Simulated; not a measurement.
Starting geometry of a relaxation: [SiCl2]+ (intended: bonds Si1–Cl2, Si1–Cl3), positions of Si1 and Cl3 exchanged.

```xyz
3

Si    -1.0224    -1.2082    -0.4350
Cl     1.0224     1.2082    -0.4350
Cl     0.0000     0.0000     0.8699
```
Charge +1, spin multiplicity 2.

Task: Describe the outcome of relaxing it with PBE0/def2-TZVP, unrestricted.

Result: After 23 energy evaluations the energy has fallen by 80.2 kcal/mol and the intended bonds are there. Against the start: No longer counted as bonds: Cl2–Cl3 (2.05 → 3.44 Å). Newly counted as bonds: Si1–Cl2 (3.17 → 1.96 Å). The end point (C2v): minimum.

Final geometry:
```xyz
3

Si    -0.2753    -0.3253    -0.4639
Cl     0.9563     1.1300    -0.9321
Cl    -0.6810    -0.8048     1.3960
```

At the end point <S²> = 0.75. Bonds are judged by distance (1.2 times the sum of covalent radii, 1.32 for bridging hydrogen, 1.5 where pieces are held stiffly; atoms across a flat four-ring of two O, N, S or halogen bridges, and doubly bridged s-block atoms, are not joined).
